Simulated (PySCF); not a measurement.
In(H)(Cl)2(NH3) (Cl2H4InN), SMILES N.[Cl][InH][Cl] (of its parts, which are bonded in the computed structure), neutral, multiplicity 1.

Coordinates come from a B3LYP-D3(BJ)/def2-SVP optimisation. The structure was generated by enumeration; whether it is a known compound was not checked. The def2 effective core potentials stand for the cores of In; spin–orbit coupling is left out.

The numbers are results of TDDFT-CAM-B3LYP/def2-SVPD (PySCF), not measurements.

Vertical excitations.  State labels are in the subgroup Cs.

Problem. Give excitation energies, oscillator strengths and character. (An estimate is asked for; the answer gives what the named calculation found.)

Solution. 
```json
[
 {"state": "S1", "symmetry": "A\"", "energy (eV)": "6.19", "λ (nm)": "200", "f": "0.039", "main pairs": "HOMO−1→LUMO 69 %, HOMO−1→LUMO+1 18 %"},
 {"state": "S2", "symmetry": "A'", "energy (eV)": "6.29", "λ (nm)": "197", "f": "0.097", "main pairs": "HOMO→LUMO 65 %, HOMO→LUMO+1 24 %"},
 {"state": "S3", "symmetry": "A\"", "energy (eV)": "6.31", "λ (nm)": "196", "f": "0.004", "main pairs": "HOMO−2→LUMO 73 %, HOMO−2→LUMO+1 17 %"},
 {"state": "S4", "symmetry": "A'", "energy (eV)": "6.45", "λ (nm)": "192", "f": "0.048", "main pairs": "HOMO−3→LUMO 71 %, HOMO−3→LUMO+1 20 %"},
 {"state": "S5", "symmetry": "A'", "energy (eV)": "7.00", "λ (nm)": "177", "f": "0.027", "main pairs": "HOMO→LUMO+1 64 %, HOMO→LUMO 17 %"},
 {"state": "S6", "symmetry": "A\"", "energy (eV)": "7.10", "λ (nm)": "175", "f": "0.002", "main pairs": "HOMO−1→LUMO+1 70 %, HOMO−1→LUMO 15 %"},
 {"state": "S7", "symmetry": "A\"", "energy (eV)": "7.25", "λ (nm)": "171", "f": "0.029", "main pairs": "HOMO−2→LUMO+1 55 %, HOMO−4→LUMO 14 %, HOMO−2→LUMO 12 %"},
 {"state": "S8", "symmetry": "A'", "energy (eV)": "7.38", "λ (nm)": "168", "f": "0.087", "main pairs": "HOMO−3→LUMO+1 61 %, HOMO−3→LUMO 14 %"},
 {"state": "S9", "symmetry": "A'", "energy (eV)": "7.64", "λ (nm)": "162", "f": "0.126", "main pairs": "HOMO−1→LUMO+3 33 %, HOMO−5→LUMO 27 %, HOMO→LUMO 8 %, HOMO−3→LUMO+1 8 %"},
 {"state": "S10", "symmetry": "A\"", "energy (eV)": "7.67", "λ (nm)": "162", "f": "0.095", "main pairs": "HOMO−4→LUMO 36 %, HOMO→LUMO+3 29 %, HOMO−4→LUMO+1 19 %, HOMO−2→LUMO+1 6 %"},
 {"state": "T1", "symmetry": "A'", "energy (eV)": "5.54", "λ (nm)": "224", "f": "0", "main pairs": "HOMO→LUMO 65 %, HOMO→LUMO+1 20 %"},
 {"state": "T2", "symmetry": "A\"", "energy (eV)": "5.77", "λ (nm)": "215", "f": "0", "main pairs": "HOMO−1→LUMO 69 %, HOMO−1→LUMO+1 21 %"},
 {"state": "T3", "symmetry": "A\"", "energy (eV)": "5.98", "λ (nm)": "207", "f": "0", "main pairs": "HOMO−2→LUMO 69 %, HOMO−2→LUMO+1 20 %"},
 {"state": "T4", "symmetry": "A'", "energy (eV)": "6.08", "λ (nm)": "204", "f": "0", "main pairs": "HOMO−3→LUMO 71 %, HOMO−3→LUMO+1 17 %"}
]
```
Triplets are in the Tamm–Dancoff approximation, which puts them higher than full response would, so one can lie above its singlet here.
